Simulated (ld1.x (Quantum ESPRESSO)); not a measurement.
## PBE ultrasoft dataset for manganese (Mn), scalar-relativistic all-electron reference.

The input file (ld1.x (Quantum ESPRESSO) 7.5):

```
&input
   title='Mn', zed=25., rel=1, dft='PBE', iswitch=3,
   config='[Ar] 3d5 4s1.75 4p0.25',
   nld=3, rlderiv=3.10, eminld=-3.0, emaxld=5.0, deld=0.02
 /
 &inputp
   pseudotype=3, tm=.true., lloc=-1, rcloc=2.85,
   nlcc=.false.,
   which_augfun='PSQ', rmatch_augfun_nc=.true.,
   file_pseudopw='Mn.UPF', file_wfcaegen='ae.wfc', file_wfcncgen='nc.wfc', file_beta='beta', file_chi='chi', file_wfcusgen='us.wfc'
 /
6
4S  1  0   1.75   0.00  2.10  2.60  0.0
4S  1  0   0.00   0.05  2.10  2.60  0.0
4P  2  1   0.25   0.00  2.65  2.85  0.0
4P  2  1   0.00   4.50  2.65  2.85  0.0
3D  3  2   5.00   0.00  1.45  1.60  0.0
3D  3  2   0.00   0.70  1.45  1.60  0.0
 &test
   configts(1)='3d5 4s1.75 4p0.25'
 /
```

Command:

```bash
ld1.x < Mn.in > Mn.out
```

Resulting log (shortened: banner, matrices, multipoles, cross overlaps and the repeated all-electron block are left out):

```
[... start of the log left out ...]

     normalization and overlap integrals

     s(1S/1S) =  1.000000  <r> =   0.0609  <r2> =    0.0050  r(max) =   0.0400
     s(2S/2S) =  1.000000  <r> =   0.2794  <r2> =    0.0922  r(max) =   0.2331
     s(2P/2P) =  1.000000  <r> =   0.2471  <r2> =    0.0751  r(max) =   0.1885
     s(3S/3S) =  1.000000  <r> =   0.8515  <r2> =    0.8371  r(max) =   0.7361
     s(3P/3P) =  1.000000  <r> =   0.9042  <r2> =    0.9647  r(max) =   0.7547
     s(3D/3D) =  1.000000  <r> =   1.2184  <r2> =    2.0065  r(max) =   0.7642
     s(4S/4S) =  1.000000  <r> =   3.0719  <r2> =   10.9697  r(max) =   2.5058
     s(4P/4P) =  1.000000  <r> =   4.4892  <r2> =   24.2361  r(max) =   3.3825

     ------------------------ End of All-electron run ------------------------

     --------------------- Generating US pseudopotential ---------------------

      Generating local potential from pseudized AE potential:
      Matching radius rcloc =   2.8500

      Local pseudo, rcloc= 2.875 Estimated cut-off energy=     2.91 Ry
      Wfc-us  4S rcutus= 2.602  Estimated cut-off energy=     6.64 Ry
      Wfc-us  4S rcutus= 2.602  Estimated cut-off energy=     7.43 Ry
      Wfc-us  4P rcutus= 2.875  Estimated cut-off energy=     8.83 Ry
      Wfc-us  4P rcutus= 2.875  Estimated cut-off energy=     8.76 Ry
      Wfc-us  3D rcutus= 1.618  Estimated cut-off energy=    44.28 Ry
      Wfc-us  3D rcutus= 1.618  Estimated cut-off energy=    66.80 Ry

     Q pseudized with Bessel functions
     Expected ecutrho=     326.4600 due to l1=  2   l2=  2

 %%%%%%%%%%%%%%%%%%%%%%%%%%%%%%%%%%%%%%%%%%%%%%%%%%%%%%%%%%%%%%%%%%%%%%%%%%%%%%
     Error in routine chargeps (1):
     negative rho
 %%%%%%%%%%%%%%%%%%%%%%%%%%%%%%%%%%%%%%%%%%%%%%%%%%%%%%%%%%%%%%%%%%%%%%%%%%%%%%

     stopping ...
```

The run stopped because the spherical valence density built from the smooth waves and the augmentation charge turned negative at some radius.

The run took about 0.14 s on one core of a shared server CPU.
